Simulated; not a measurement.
Ionisation ladder of protactinium, from Pa I to Pa XXII. Each ion is in the ground configuration listed by NIST, and IE = E(next ion) - E(this ion). All-electron calculation, scalar-relativistic Kohn-Sham, exchange-only LDA, spin-polarised, spherical densities, point nucleus; open shells are filled with parallel spins first (spin-orbit coupling, left out, can overturn this in heavy ions). Program: a radial shooting solver on a logarithmic mesh with Libxc functionals.

| species | configuration | E (hartree) | IE, Delta-SCF (eV) | <r> HOMO (bohr) | IE, NIST (eV) | kind | error (eV) |
|---|---|---|---|---|---|---|---|
| Pa I | [Rn] 5f2 6d1 7s2 | -27182.6662 | 4.874 | 1.63 | 5.9 | semi-emp. | -1.016 |
| Pa II | [Rn] 5f2 7s2 | -27182.4871 | 12.062 | 1.56 | 11.9 | semi-emp. | +0.162 |
| Pa III | [Rn] 5f2 6d1 | -27182.0438 | 17.417 | 2.83 | 18.6 | semi-emp. | -1.183 |
| Pa IV | [Rn] 5f2 | -27181.4037 | 30.085 | 1.49 | 30.9 | semi-emp. | -0.815 |
| Pa V | [Rn] 5f1 | -27180.2981 | 44.144 | 1.39 | 44.3 | theory | -0.156 |
| Pa VI | [Rn] | -27178.6758 | 74.711 | 1.72 | 72 | theory | +2.711 |
| Pa VII | [Hg] 6p5 | -27175.9302 | 87.151 | 1.68 | 85 | theory | +2.051 |
| Pa VIII | [Hg] 6p4 | -27172.7275 | 99.681 | 1.65 | 99 | theory | +0.781 |
| Pa IX | [Hg] 6p3 | -27169.0643 | 116.56 | 1.62 | 111 | theory | +5.6 |
| Pa X | [Hg] 6p2 | -27164.7809 | 130.21 | 1.59 | 137 | theory | -6.8 |
| Pa XI | [Hg] 6p1 | -27159.9960 | 143.90 | 1.56 | 153 | theory | -9.1 |
| Pa XII | [Hg] | -27154.7079 | 189.66 | 1.35 | 187 | theory | +2.7 |
| Pa XIII | [Xe] 4f14 5d10 6s1 | -27147.7381 | 207.35 | 1.33 | 203 | theory | +4.4 |
| Pa XIV | [Xe] 4f14 5d10 | -27140.1180 | 293.79 | 0.869 | 292 | theory | +1.8 |
| Pa XV | [Xe] 4f14 5d9 | -27129.3214 | 318.71 | 0.858 | 316 | theory | +2.7 |
| Pa XVI | [Xe] 4f14 5d8 | -27117.6092 | 344.00 | 0.848 | 342 | theory | +2.0 |
| Pa XVII | [Xe] 4f14 5d7 | -27104.9676 | 369.62 | 0.837 | 369 | theory | +0.6 |
| Pa XVIII | [Xe] 4f14 5d6 | -27091.3844 | 395.49 | 0.827 | 395 | theory | +0.5 |
| Pa XIX | [Xe] 4f14 5d5 | -27076.8504 | 429.34 | 0.818 | 423 | theory | +6.3 |
| Pa XX | [Xe] 4f14 5d4 | -27061.0724 | 456.67 | 0.809 | 460 | theory | -3.3 |
| Pa XXI | [Xe] 4f14 5d3 | -27044.2901 | 484.32 | 0.801 | 488 | theory | -3.7 |
| Pa XXII | [Xe] 4f14 5d2 | -27026.4914 | 512.26 | 0.792 | 518 | theory | -5.7 |

Reference values: NIST Atomic Spectra Database (exp. = measured, semi-emp. = semi-empirical, theory = theoretical value adopted there). Errors are taken from the NIST values before rounding. The ionisation energy per charge of the ion left behind rises most, in proportion, at Pa VI ([Rn]), from 8.829 to 12.452 eV. Against the entries that are not theoretical the mean signed error is -6.2 % and the largest -17.3 %. Open shells are spherical and high-spin; term and fine-structure splittings are not resolved. Spin-orbit splitting is averaged out at the scalar-relativistic level.

Run times: 23 timed runs behind this needed 0.29 to 0.4 s of wall time each (median 0.33 s), on one thread (processor not recorded).
